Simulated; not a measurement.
Np XXI, configuration [Xe] 4f14 5d4 6f1 (not the ground configuration). All-electron calculation, Dirac Kohn-Sham, PBEsol, spin-unpolarised, spherical densities, point nucleus; open shells fill j = l - 1/2 first. Program: a radial shooting solver on a logarithmic mesh with Libxc functionals.

Unscreened Slater integrals over Kohn-Sham orbitals (cm^-1). Large and small components are both included. Empty in this configuration: 5d5/2.

F0(6f5/2,6f5/2): 125450
F2(6f5/2,6f5/2): 65374
F4(6f5/2,6f5/2): 45554
F0(6f5/2,5d3/2): 156080
F2(6f5/2,5d3/2): 50594
G1(6f5/2,5d3/2): 19436
G3(6f5/2,5d3/2): 16497
F0(6f5/2,5p3/2): 158050
F2(6f5/2,5p3/2): 49139
G2(6f5/2,5p3/2): 19974
G4(6f5/2,5p3/2): 15954
F0(6f5/2,5p1/2): 160890
G2(6f5/2,5p1/2): 23423
F0(6f5/2,5d5/2): 155320
F2(6f5/2,5d5/2): 51109
F4(6f5/2,5d5/2): 26622
G1(6f5/2,5d5/2): 17847
G3(6f5/2,5d5/2): 15743
G5(6f5/2,5d5/2): 13165
F0(5d3/2,5d3/2): 259120
F2(5d3/2,5d3/2): 138070
F0(5d3/2,5p3/2): 266980
F2(5d3/2,5p3/2): 142540
G1(5d3/2,5p3/2): 180820
G3(5d3/2,5p3/2): 115480
F0(5d3/2,5p1/2): 277460
G1(5d3/2,5p1/2): 174050
F0(5d3/2,5d5/2): 256080
F2(5d3/2,5d5/2): 136410
G2(5d3/2,5d5/2): 135950
G4(5d3/2,5d5/2): 93938
F0(5p3/2,5p3/2): 275900
F2(5p3/2,5p3/2): 149100
F0(5p3/2,5p1/2): 287850
G2(5p3/2,5p1/2): 146870
F0(5p3/2,5d5/2): 263580
F2(5p3/2,5d5/2): 140180
G1(5p3/2,5d5/2): 176960
G3(5p3/2,5d5/2): 112870
F0(5p1/2,5p1/2): 302580
F0(5p1/2,5d5/2): 273450
G3(5p1/2,5d5/2): 105400
F0(5d5/2,5d5/2): 253210
F2(5d5/2,5d5/2): 135050
F4(5d5/2,5d5/2): 93303

Timing: the run behind this took 0.17 s on one thread (processor not recorded).
